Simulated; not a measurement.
The numbers below are computed, except where a source is named.
Species: Re+. Configuration: [Xe] 4f14 5d5 6s1.

Code: a radial shooting solver on a logarithmic mesh with Libxc functionals. Model: Dirac Kohn-Sham, PBEsol, spin-unpolarised, spherical densities, point nucleus; open shells are shared between the two j in proportion to 2j + 1.

Energy parts (hartree):
total: -16712.5722
kinetic: 18902.9950
electron-nucleus: -41799.7820
Hartree: 6512.0171
exchange-correlation: -327.8022

Orbitals (lengths in bohr, moments of r in powers of bohr; r(90%) holds 90 % of the orbital's charge):
orbital,occ.,eigenvalue (hartree),<1/r>,<r>,<r^4>,r(90%),small-component weight
1s1/2,2,-2629.227,88.79,0.01804,5.460e-07,0.0329,8.02e-02
2s1/2,2,-455.7777,21.64,0.07559,0.00008127,0.118,1.82e-02
2p1/2,2,-436.1152,21.60,0.06247,0.00004883,0.104,1.83e-02
2p3/2,4,-383.2313,18.04,0.07055,0.00007198,0.115,1.65e-02
3s1/2,2,-105.7239,7.943,0.1970,0.002994,0.290,6.01e-03
3p1/2,2,-96.95385,7.857,0.1870,0.002637,0.281,5.96e-03
3p3/2,4,-85.47062,6.934,0.2019,0.003514,0.302,5.43e-03
3d3/2,4,-70.74910,6.830,0.1765,0.002374,0.275,5.32e-03
3d5/2,6,-68.25603,6.613,0.1811,0.002590,0.281,5.17e-03
4s1/2,2,-22.27610,3.343,0.4405,0.06985,0.633,1.99e-03
4p1/2,2,-18.61996,3.233,0.4451,0.07600,0.648,1.90e-03
4p3/2,4,-15.93758,2.911,0.4786,0.1013,0.696,1.70e-03
4d3/2,4,-9.93799,2.699,0.4935,0.1284,0.740,1.50e-03
4d5/2,6,-9.44244,2.622,0.5049,0.1405,0.757,1.45e-03
5s1/2,2,-3.41304,1.307,1.037,2.145,1.49,4.57e-04
5p1/2,2,-2.30752,1.177,1.137,3.287,1.66,3.79e-04
5p3/2,4,-1.90286,1.062,1.240,4.690,1.81,3.22e-04
4f5/2,6,-1.88887,2.180,0.5762,0.3896,0.947,1.05e-03
4f7/2,8,-1.79653,2.148,0.5851,0.4179,0.963,1.03e-03
5d3/2,2,-0.49808,0.7246,1.811,28.83,2.84,1.54e-04
6s1/2,1,-0.46780,0.4449,2.852,128.7,4.16,6.20e-05
5d5/2,3,-0.46385,0.6967,1.881,33.80,2.96,1.43e-04

The highest occupied level is 5d5/2 at -12.622 eV. For comparison, the ionisation energy in NIST's Atomic Spectra Database is 16.6 eV (semi-empirical). In exact Kohn-Sham theory the highest level is minus the ionisation energy, but local and semilocal functionals leave it too shallow, through self-interaction and a potential that decays too fast; potentials with the right tail come closer.

Beside tabulated values, note that spin-unpolarised runs miss the spin-polarisation part of the exchange energy of open shells.

The run behind this needed 0.21 s on one thread (processor not recorded).
